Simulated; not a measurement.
Ac V, configuration [Xe] 4f14 5d10 6p5 7s2 (not the ground configuration). Calculated with a radial shooting solver on a logarithmic mesh with Libxc functionals: Dirac Kohn-Sham, LDA (Slater exchange, Perdew-Wang correlation), spin-unpolarised, spherical densities, point nucleus; open shells fill j = l - 1/2 first.

Spin-orbit splittings of the eigenvalues, e(l+1/2) - e(l-1/2), with zeta = 2 splitting/(2l+1) and mean radii in bohr:

[
 {"shell": "2p", "occ.": "6", "splitting (eV)": "3248", "zeta (eV)": "2165", "<r> j=l-1/2": "0.04834", "<r> j=l+1/2": "0.05816"},
 {"shell": "3p", "occ.": "6", "splitting (eV)": "741.6", "zeta (eV)": "494.4", "<r> j=l-1/2": "0.1456", "<r> j=l+1/2": "0.1633"},
 {"shell": "3d", "occ.": "10", "splitting (eV)": "153.0", "zeta (eV)": "61.21", "<r> j=l-1/2": "0.1411", "<r> j=l+1/2": "0.1464"},
 {"shell": "4p", "occ.": "6", "splitting (eV)": "190.3", "zeta (eV)": "126.9", "<r> j=l-1/2": "0.3366", "<r> j=l+1/2": "0.3727"},
 {"shell": "4d", "occ.": "10", "splitting (eV)": "35.27", "zeta (eV)": "14.11", "<r> j=l-1/2": "0.3711", "<r> j=l+1/2": "0.3821"},
 {"shell": "4f", "occ.": "14", "splitting (eV)": "8.888", "zeta (eV)": "2.539", "<r> j=l-1/2": "0.3760", "<r> j=l+1/2": "0.3815"},
 {"shell": "5p", "occ.": "6", "splitting (eV)": "43.21", "zeta (eV)": "28.81", "<r> j=l-1/2": "0.7458", "<r> j=l+1/2": "0.8254"},
 {"shell": "5d", "occ.": "10", "splitting (eV)": "6.335", "zeta (eV)": "2.534", "<r> j=l-1/2": "0.9359", "<r> j=l+1/2": "0.9640"},
 {"shell": "6p", "occ.": "5", "splitting (eV)": "8.527", "zeta (eV)": "5.685", "<r> j=l-1/2": "1.677", "<r> j=l+1/2": "1.850"}
]

Time and hardware: the run behind this needed 0.17 s (wall time) on one thread (processor not recorded).
